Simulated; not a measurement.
Er4+, configuration [Xe] 4f10. Calculated with a radial shooting solver on a logarithmic mesh with Libxc functionals: scalar-relativistic Kohn-Sham, PBEsol, spin-polarised, spherical densities, point nucleus; open shells are filled with parallel spins first (spin-orbit coupling, left out, can overturn this in heavy ions).

Unscreened Slater integrals over Kohn-Sham orbitals (eV). They are taken over the spin-up orbitals. Empty in this configuration: 5d.

integral    value
F0(4f,4f)  34.857
F2(4f,4f)  16.644
F4(4f,4f)  10.456
F6(4f,4f)  7.5260
F0(4f,5p)  21.484
F2(4f,5p)  7.2524
G2(4f,5p)  3.5040
G4(4f,5p)  2.7710
F0(4f,5s)  23.948
G3(4f,5s)  4.1812
F0(4f,5d)  16.727
F2(4f,5d)  4.3305
F4(4f,5d)  2.1283
G1(4f,5d)  1.8824
G3(4f,5d)  1.5986
G5(4f,5d)  1.2365
F0(5p,5p)  17.808
F2(5p,5p)  9.6515
F0(5p,5s)  18.945
G1(5p,5s)  12.730
F0(5p,5d)  14.944
F2(5p,5d)  7.4747
G1(5p,5d)  8.9058
G3(5p,5d)  5.5420
F0(5s,5s)  20.411
F0(5s,5d)  15.524
G2(5s,5d)  5.7984
F0(5d,5d)  13.237
F2(5d,5d)  7.0414
F4(5d,5d)  4.7080

Derived for the open shells (J is the average intra-shell exchange parameter used in DFT+U). 4f: F4/F2 = 0.628, F6/F2 = 0.452, J = (286 F2 + 195 F4 + 250 F6)/6435 = 1.349 eV.

The calculation behind this needed 0.35 s (wall time) on one thread (processor not recorded).
